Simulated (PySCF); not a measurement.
Isomers of C7H14NOP, mass 159.081 u with the commonest isotopes. The calculation used PBE0/pcSseg-1 in PySCF (dipole) on a GFN2-xTB geometry, gas phase. One conformer each, none proved a minimum here; rigid rotors.

**Question.** Order these by rotational constant C, largest first.
A. `[CH3:1][CH2:2][P@@:3](=[NH:4])([C:5]([CH3:6])=[O:7])[CH:8]1[CH2:9][CH2:10]1` with C1–C2–P3–N4 68°, C2–P3–C5–C6 -125°, C2–P3–C8–C9 166°
B. `[CH3:1][C:2]([CH3:3])([CH3:4])[P@@:5]([CH3:6])(=[O:7])[CH2:8][C:9]#[N:10]` with C2–P5–C8–C9 63°
C. `[CH3:1][CH:2]([CH3:3])[CH2:4][P@@:5]([CH3:6])(=[O:7])[CH2:8][C:9]#[N:10]` with C1–C2–C4–P5 -65°, C2–C4–P5–C6 -155°, C4–P5–C8–C9 49°
D. `[CH3:1][N:2]([CH3:3])[P:4]1[CH2:5][CH2:6][C:7](=[O:8])[CH2:9][CH2:10]1` with C1–N2–P4–C5 -69°, N2–P4–C5–C6 -157°, P4–C5–C6–C7 64°, C5–C6–C7–O8 119°, C6–C7–C9–C10 61°
E. `[CH3:1][N:2]=[P:3]1([CH3:4])[CH2:5][CH2:6][C:7](=[O:8])[CH2:9][CH2:10]1` with N2–P3–C5–C6 -65°, P3–C5–C6–C7 -62°, C5–C6–C7–O8 -116°, C6–C7–C9–C10 -67°
F. `[CH3:1][CH2:2][CH2:3][P:4]([CH2:5][OH:6])[CH2:7][CH2:8][C:9]#[N:10]` with C1–C2–C3–P4 176°, C2–C3–P4–C5 -176°, C3–P4–C5–O6 70°, P4–C5–O6–H 62°, C3–P4–C7–C8 179°
G. `[CH3:1][CH2:2][P:3]1(=[NH:4])[CH2:5][CH2:6][C:7](=[O:8])[CH2:9][CH2:10]1` with C1–C2–P3–N4 49°, C2–P3–C5–C6 169°, P3–C5–C6–C7 -65°, C5–C6–C7–O8 -113°, C6–C7–C9–C10 -64°

**Answer.** B (834.4 MHz), A (797.7 MHz), E (763.7 MHz), G (704.5 MHz), C (686.3 MHz), D (612.7 MHz), F (420.7 MHz).

**Question.** Order these by dipole moment, largest first.
A. `[CH3:1][CH:2]([CH3:3])[CH2:4][P@@:5]([CH3:6])(=[O:7])[CH2:8][C:9]#[N:10]` with C1–C2–C4–P5 -65°, C2–C4–P5–C6 -155°, C4–P5–C8–C9 49°
B. `[CH3:1][CH2:2][P:3]1(=[NH:4])[CH2:5][CH2:6][C:7](=[O:8])[CH2:9][CH2:10]1` with C1–C2–P3–N4 49°, C2–P3–C5–C6 169°, P3–C5–C6–C7 -65°, C5–C6–C7–O8 -113°, C6–C7–C9–C10 -64°
C. `[CH3:1][CH2:2][CH2:3][P:4]([CH2:5][OH:6])[CH2:7][CH2:8][C:9]#[N:10]` with C1–C2–C3–P4 176°, C2–C3–P4–C5 -176°, C3–P4–C5–O6 70°, P4–C5–O6–H 62°, C3–P4–C7–C8 179°
D. `[CH3:1][N:2]([CH3:3])[P:4]1[CH2:5][CH2:6][C:7](=[O:8])[CH2:9][CH2:10]1` with C1–N2–P4–C5 -69°, N2–P4–C5–C6 -157°, P4–C5–C6–C7 64°, C5–C6–C7–O8 119°, C6–C7–C9–C10 61°
E. `[CH3:1][CH2:2][P@@:3](=[NH:4])([C:5]([CH3:6])=[O:7])[CH:8]1[CH2:9][CH2:10]1` with C1–C2–P3–N4 68°, C2–P3–C5–C6 -125°, C2–P3–C8–C9 166°
F. `[CH3:1][C:2]([CH3:3])([CH3:4])[P@@:5]([CH3:6])(=[O:7])[CH2:8][C:9]#[N:10]` with C2–P5–C8–C9 63°

**Answer.** B (3.63 D), C (3.25 D), D (3.00 D), E (1.96 D), F (1.50 D), A (0.80 D).

**Question.** Order these by rotational constant A, largest first.
A. `[CH3:1][CH2:2][P@@:3](=[NH:4])([C:5]([CH3:6])=[O:7])[CH:8]1[CH2:9][CH2:10]1` with C1–C2–P3–N4 68°, C2–P3–C5–C6 -125°, C2–P3–C8–C9 166°
B. `[CH3:1][N:2]([CH3:3])[P:4]1[CH2:5][CH2:6][C:7](=[O:8])[CH2:9][CH2:10]1` with C1–N2–P4–C5 -69°, N2–P4–C5–C6 -157°, P4–C5–C6–C7 64°, C5–C6–C7–O8 119°, C6–C7–C9–C10 61°
C. `[CH3:1][CH2:2][CH2:3][P:4]([CH2:5][OH:6])[CH2:7][CH2:8][C:9]#[N:10]` with C1–C2–C3–P4 176°, C2–C3–P4–C5 -176°, C3–P4–C5–O6 70°, P4–C5–O6–H 62°, C3–P4–C7–C8 179°
D. `[CH3:1][CH2:2][P:3]1(=[NH:4])[CH2:5][CH2:6][C:7](=[O:8])[CH2:9][CH2:10]1` with C1–C2–P3–N4 49°, C2–P3–C5–C6 169°, P3–C5–C6–C7 -65°, C5–C6–C7–O8 -113°, C6–C7–C9–C10 -64°
E. `[CH3:1][CH:2]([CH3:3])[CH2:4][P@@:5]([CH3:6])(=[O:7])[CH2:8][C:9]#[N:10]` with C1–C2–C4–P5 -65°, C2–C4–P5–C6 -155°, C4–P5–C8–C9 49°
F. `[CH3:1][N:2]=[P:3]1([CH3:4])[CH2:5][CH2:6][C:7](=[O:8])[CH2:9][CH2:10]1` with N2–P3–C5–C6 -65°, P3–C5–C6–C7 -62°, C5–C6–C7–O8 -116°, C6–C7–C9–C10 -67°
G. `[CH3:1][C:2]([CH3:3])([CH3:4])[P@@:5]([CH3:6])(=[O:7])[CH2:8][C:9]#[N:10]` with C2–P5–C8–C9 63°

**Answer.** B (2415 MHz), D (2275 MHz), F (1867 MHz), G (1451 MHz), E (1400 MHz), A (1330 MHz), C (1259 MHz).

```json
{"SMILES": "CCP1(=N)CCC(=O)CC1", "point group": "C1", "Ia (u·Å²)": "222.13", "Ib (u·Å²)": "682.11", "Ic (u·Å²)": "717.40", "κ": "-0.95", "μa (D)": "3.03", "μb (D)": "1.25", "μc (D)": "1.57"}
{"SMILES": "CN(C)P1CCC(=O)CC1", "point group": "Cs", "Ia (u·Å²)": "209.27", "Ib (u·Å²)": "716.18", "Ic (u·Å²)": "824.87", "κ": "-0.90", "μa (D)": "2.85", "μb (D)": "0.00", "μc (D)": "0.94"}
{"SMILES": "CCCP(CO)CCC#N", "point group": "C1", "Ia (u·Å²)": "401.52", "Ib (u·Å²)": "878.82", "Ic (u·Å²)": "1201.37", "κ": "-0.63", "μa (D)": "2.69", "μb (D)": "1.36", "μc (D)": "1.23"}
{"SMILES": "CC(C)(C)[P@@](C)(=O)CC#N", "point group": "C1", "Ia (u·Å²)": "348.39", "Ib (u·Å²)": "508.40", "Ic (u·Å²)": "605.70", "κ": "-0.48", "μa (D)": "1.15", "μb (D)": "0.83", "μc (D)": "0.51"}
{"SMILES": "CC(C)C[P@@](C)(=O)CC#N", "point group": "C1", "Ia (u·Å²)": "361.04", "Ib (u·Å²)": "608.00", "Ic (u·Å²)": "736.43", "κ": "-0.59", "μa (D)": "0.51", "μb (D)": "0.27", "μc (D)": "0.55"}
{"SMILES": "CC[P@@](=N)(C(C)=O)C1CC1", "point group": "C1", "Ia (u·Å²)": "379.96", "Ib (u·Å²)": "503.86", "Ic (u·Å²)": "633.55", "κ": "-0.23", "μa (D)": "1.84", "μb (D)": "0.64", "μc (D)": "0.20"}
{"SMILES": "CN=P1(C)CCC(=O)CC1", "point group": "C1", "Ia (u·Å²)": "270.74", "Ib (u·Å²)": "627.06", "Ic (u·Å²)": "661.72", "κ": "-0.92", "μa (D)": "2.49", "μb (D)": "1.67", "μc (D)": "1.44"}
```

Run times: 7 timed runs behind this (PBE0/pcSseg-1 NMR shielding; inputs of 24 atoms) needed 33 s to 1.9 min of wall time each (median 63 s), on one thread of various AMD EPYC and Arm Neoverse processors. The hosts were shared, so the times are rough.
